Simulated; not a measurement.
Relaxation of a periodic cell of 33 atoms, C (surface graphene monolayer, adsorbate C), to a largest force component of 0.03 eV/Å in at most 60 steps.

These are results of DFT PBE-D3(BJ), scalar-relativistic, plane waves, PAW, not measurements. Settings: PAW set soft_1, cutoff 420 eV, k mesh 2x2x1, gaussian smearing 0.02 eV, spin collinear.

```xyz
33
Lattice="9.8640 0.0000 0.0000 -4.9320 8.5425 0.0000 0.0000 0.0000 13.0000" Properties=species:S:1:pos:R:3
C 0.000 0.000 1.000
C 1.233 0.712 1.000
C -1.233 2.136 1.000
C 0.000 2.847 1.000
C -2.466 4.271 1.000
C -1.233 4.983 1.000
C -3.699 6.407 1.000
C -2.466 7.119 1.000
C 2.466 0.000 1.000
C 3.699 0.712 1.000
C 1.233 2.136 1.000
C 2.466 2.847 1.000
C 0.000 4.271 1.000
C 1.233 4.983 1.000
C -1.233 6.407 1.000
C 0.000 7.119 1.000
C 4.932 0.000 1.000
C 6.165 0.712 1.000
C 3.699 2.136 1.000
C 4.932 2.847 1.000
C 2.466 4.271 1.000
C 3.699 4.983 1.000
C 1.233 6.407 1.000
C 2.466 7.119 1.000
C 7.398 0.000 1.000
C 8.631 0.712 1.000
C 6.165 2.136 1.000
C 7.398 2.847 1.000
C 4.932 4.271 1.000
C 6.165 4.983 1.000
C 3.699 6.407 1.000
C 4.932 7.119 1.000
C 4.834 1.551 1.890
```

Q: Where does it end, and by what steps?

A: It converged. The force dipped under the threshold on the way, but the program's further checks kept it going. Limits of this set-up: coarse k mesh, slab without dipole correction, a typed lattice constant that wasn't relaxed here. After 13 steps the energy has fallen by 5.382 eV; C33 moved furthest, 1.30 Å. The start is strongly strained (largest force component 10 eV/Å), so its close contacts needn't be bonds. Parted: C10–C33 (1.67 → 2.50 Å), C27–C33 (1.70 → 2.51 Å).

```csv
step,energy less start (eV),largest force component (eV/Å),accepted
0,0.0000,10.276,yes
1,-1.6577,7.274,yes
2,-3.1003,3.577,yes
3,-3.8381,1.620,yes
4,-4.2681,1.452,yes
5,-4.6606,1.208,yes
6,-5.0012,0.803,yes
7,-5.2641,0.631,yes
8,-5.3736,0.425,yes
9,-5.3654,0.441,no
10,-5.3786,0.244,yes
11,-5.3817,0.097,yes
12,-5.3823,0.027,yes
13,-5.3823,0.027,yes
```

```xyz
33
Lattice="9.8640 0.0000 0.0000 -4.9320 8.5425 0.0000 0.0000 0.0000 13.0000" Properties=species:S:1:pos:R:3
C 0.022 -0.026 0.900
C 1.244 0.680 0.928
C -1.215 2.102 0.880
C 0.013 2.823 0.880
C -2.446 4.246 0.929
C -1.223 4.951 0.901
C -3.685 6.383 0.890
C -2.448 7.086 0.890
C 2.484 -0.036 0.940
C 3.709 0.652 1.061
C 1.243 2.113 0.931
C 2.448 2.831 1.053
C 0.015 4.241 0.901
C 1.246 4.951 0.939
C -1.219 6.379 0.907
C 0.012 7.092 0.944
C 4.942 -0.034 1.026
C 6.191 0.685 1.021
C 3.658 2.078 1.350
C 5.004 2.848 1.350
C 2.472 4.241 1.021
C 3.721 4.960 1.026
C 1.251 6.380 0.939
C 2.479 7.088 0.939
C 7.416 -0.026 0.939
C 8.648 0.685 0.901
C 6.214 2.095 1.052
C 7.420 2.813 0.932
C 4.954 4.275 1.061
C 6.178 4.962 0.940
C 3.719 6.377 0.943
C 4.950 7.089 0.907
C 4.331 2.464 2.671
```

Whether the end is a true minimum wasn't checked by a vibrational analysis.

Time of the run: 5.4 min on 4 threads of Arm Neoverse V1, on a shared host, peak memory 2.7 GiB.
